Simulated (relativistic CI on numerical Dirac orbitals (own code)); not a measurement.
# Lv XLVII: q coefficients and field-shift factors

These numbers are calculated, not measured: Dirac-Coulomb-Breit CI, separate exchange-only KLI orbitals for each configuration, derivatives by finite differences, unscaled Slater integrals, QED left out (own radial code, finite nucleus).

Configuration list (outside the closed core [Kr] 4d10 4f14 5s2): 5p6.5d2, 5p6.5d.5f, 5p5.5d3, 5p6.5f2, 5p6.5d.6s, 5p6.5f.6s, 5p6.5d.6p. Double excitations out of closed p, d and f shells are left out; levels of such configurations are missing from the list, as are those of other unlisted configurations, and high levels can miss mixing partners.

With x = (α/α₀)² − 1 an excitation energy changes as ω = ω₀ + qx; K = 2q/ω₀ is the relative enhancement. Terms are leading LS components, so labels can repeat. The field-shift factor is F = δν/δ⟨r²⟩ for the transition from the lowest level.

Lowest level 5p6.5d2 3F_2.

| Level | ω₀ (cm⁻¹) | q (cm⁻¹) | K | F (GHz/fm²) |
| --- | --- | --- | --- | --- |
| 5p6.5d2 3P_0 | 64207 | 4452 | 0.139 | 8.27 |
| 5p6.5d2 3F_3 | 401926 | 420900 | 2.09 | 220 |
| 5p6.5d2 3P_2 | 430047 | 420300 | 1.95 | 225 |
| 5p6.5d2 3P_1 | 440615 | 421800 | 1.91 | 225 |
| 5p6.5d2 1G_4 | 444575 | 421800 | 1.9 | 226 |
| 5p6.5d2 3F_4 | 827419 | 841300 | 2.03 | 444 |
| 5p6.5d2 1D_2 | 849134 | 842100 | 1.98 | 452 |
| 5p6.5d2 1S_0 | 911998 | 840100 | 1.84 | 454 |
| 5p5.5d3 3D°_2 | 1450576 | 117700 | 0.162 | 419 |
| 5p5.5d3 5D°_1 | 1470943 | 127100 | 0.173 | 426 |
| 5p5.5d3 3P°_0 | 1475088 | 116200 | 0.158 | 422 |
| 5p5.5d3 3F°_3 | 1488969 | 116200 | 0.156 | 422 |
| 5p5.5d3 5F°_3 | 1817802 | 534400 | 0.588 | 637 |

At this charge energies of transitions that change n are usually good to better than 1 %, and those within a shell (Δn = 0) to a few per cent.
